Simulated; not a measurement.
CHFInNO (`N#C[O][InH][F]`). Charge 0, multiplicity 1. In takes the def2 core potential. Geometry: relaxed with PBE0-D4/def2-TZVP. It is one conformer, not always the lowest.

```xyz
6

N    -2.483    0.572    0.951
C    -1.638    0.372    0.184
O    -0.743    0.159   -0.690
In    1.206   -0.276   -0.345
F     1.445   -0.306    1.559
H     2.214   -0.521   -1.659
```

(1) What is the dipole moment at ωB97M-V/def2-TZVPP? (Best estimate.)

(2) And with PBE, r2SCAN, B3LYP? (Best estimate.)

(3) Give the Mulliken charges with ωB97M-V, B3LYP, r2SCAN in def2-TZVPP. (Estimate.)

Results:

(1) Computed: 7.70 D, with components (6.11, -1.43, -4.46) D in this frame, pointing from negative to positive charge.

(2) The program gave: PBE 7.33 D, r2SCAN 7.59 D, B3LYP 7.59 D.

(3) The calculation gave: 
```csv
atom,ωB97M-V,B3LYP,r2SCAN
N1,-0.16,-0.12,-0.20
C2,0.11,0.04,0.13
O3,-0.47,-0.43,-0.45
In4,0.96,0.98,0.97
F5,-0.44,-0.44,-0.44
H6,0.01,-0.02,-0.02
```

B3LYP here is the variant with VWN-RPA as its local correlation; programs differ in this.

Wall-clock times of runs on this molecule (6 atoms): PBE0-D4/def2-TZVPP single point, 3.5 s; B97M-V/def2-TZVPP single point, 11 s; PBE0-D4/def2-TZVP relaxation, 42 s; PBE0-D4/def2-TZVP vibrational analysis, 2.2 min. They ran on 2 threads of Arm Neoverse V1. The hosts were shared, so the times are rough. The program was a development build.
